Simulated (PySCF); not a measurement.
H$_{6}$GeSi, triplet, at the geometry of the source list (a higher spin typed on purpose: for a closed-shell molecule this is an excited state); B3LYP/6-31G, IEF-PCM(toluene) (PySCF).

Here is a job for PySCF.
```python
from pyscf import gto, scf, dft, solvent

mol = gto.M(
    atom='''
Si   -1.209200    0.123700    0.017900
Ge    1.109300   -0.111600   -0.015500
H    -1.791100   -0.706700    1.072800
H    -1.579800    1.517800    0.265200
H    -1.781000   -0.289200   -1.264500
H     1.612900   -1.428100   -0.529700
H     1.848200    0.882800   -0.862400
H     1.790700    0.011300    1.316200
''',
    basis='6-31g',
    charge=0,
    spin=2,
    verbose=3,
)

mf = dft.UKS(mol)
mf.xc = 'b3lyp'
mf = mf.PCM()
mf.with_solvent.method = 'IEF-PCM'
mf.with_solvent.eps = 2.3741
mf.with_solvent.vdw_scale = 1.0
mf.kernel()
```

Task: What does PySCF print? Leave out banner, timings and long lists.

Result: 
```
WARN: PCM is an experimental feature. It is still in testing.
Features and APIs may be changed in the future.

converged SCF energy = -2369.47878042716  <S^2> = 2.0013592  2S+1 = 3.000906
```
